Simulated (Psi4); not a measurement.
Psi4 was given this input:
```
memory 2 GB

molecule mol {
0 3
S    -1.458793    0.087197    0.139066
C    -0.017193   -0.124188   -0.584844
S     1.465240   -0.040627    0.080250
}

set {
  basis def2-svp
  reference uks
}

energy('m06')
print_variables()
```

Task: Estimate the <S^2> that M06/def2-SVP in Psi4 returns for this input.

Result: 2.003

Task: What is the computed nuclear repulsion energy (M06/def2-SVP)?

Result: 108.7258 Eh

The <S^2> belongs to the state on which the SCF converged, which isn't shown to be the lowest. The nuclear repulsion energy depends only on the geometry and nuclear charges, not on the functional, basis or electronic state.
